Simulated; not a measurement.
Reaction (ligand exchange at the Se–Si bond): `C[Se][SiH]([Se]C)[Se]C` + PH₃ → `C[Se]P` + `C[Se][SiH2][Se]C`

Computed with an electronic-structure code on PBE0-D4/def2-TZVP structures; ΔE is electronic, products minus reactants. CCSD(T)/CBS adds triple-zeta CCSD(T) − MP2 to the extrapolated MP2 energy (def2 sets, frozen cores). This one scheme is used for every species. Functionals use def2-TZVPP. B3LYP here is the variant with VWN-RPA as its local correlation; programs differ in this. For Se outer-core shells are correlated without core-valence functions, which leaves a few kJ/mol of doubt a bond. Scalar relativity is left out up to krypton. One conformer a species, not always the lowest.

Question: Is it downhill or uphill in electronic energy at CCSD(T)/CBS, and by how much? (Estimate.)

Answer: Computed: Uphill: ΔE = +61.9 kJ/mol.

Question: What do these levels give: PBE-D4, ωB97X-V, B2PLYP, B3LYP, HF/def2-TZVPP, MP2/def2-TZVPP, SCS-MP2/def2-TZVPP, CCSD/def2-TZVPP, CCSD(T)/def2-TZVPP, HF/def2-QZVPP, MP2/CBS(def2), CCSD/CBS(def2)? (Best estimate.)

Answer: Computed: PBE-D4 57.8, ωB97X-V 56.4, B2PLYP 52.4, B3LYP 42.8, HF/def2-TZVPP 42.2, MP2/def2-TZVPP 68.4, SCS-MP2/def2-TZVPP 61.1, CCSD/def2-TZVPP 58.8, CCSD(T)/def2-TZVPP 61.9, HF/def2-QZVPP 40.6, MP2/CBS(def2) 68.3, CCSD/CBS(def2) 58.8 kJ/mol.

Largest T1 diagnostic among the species: 0.013.

The D4 term adds +15.8 kJ/mol with B3LYP and +9.3 kJ/mol with PBE0; it sums over pairs of atoms, weighted by their polarisabilities, and B3LYP, whose exchange is more repulsive, gets the larger term. In def2-TZVPP, CCSD(T) changes the Hartree–Fock value by +19.7 kJ/mol (the triples alone add +3.1 kJ/mol) and MP2 changes it by +26.2 kJ/mol.

Wall-clock times of runs on species here (4 to 17 atoms): PBE-D4/def2-TZVPP single point (4 runs), 0.7 to 3.5 s each on 2 to 4 threads, plus one NVIDIA H100 GPU for 2 of the runs; PBE0-D4/def2-TZVP vibrational analysis (2 runs), 8.5 s to 2.2 min each on 2 threads. They ran on AMD EPYC 7R13 or Arm Neoverse V1 (where recorded). Some hosts and some GPUs were shared, and the program was a development build.
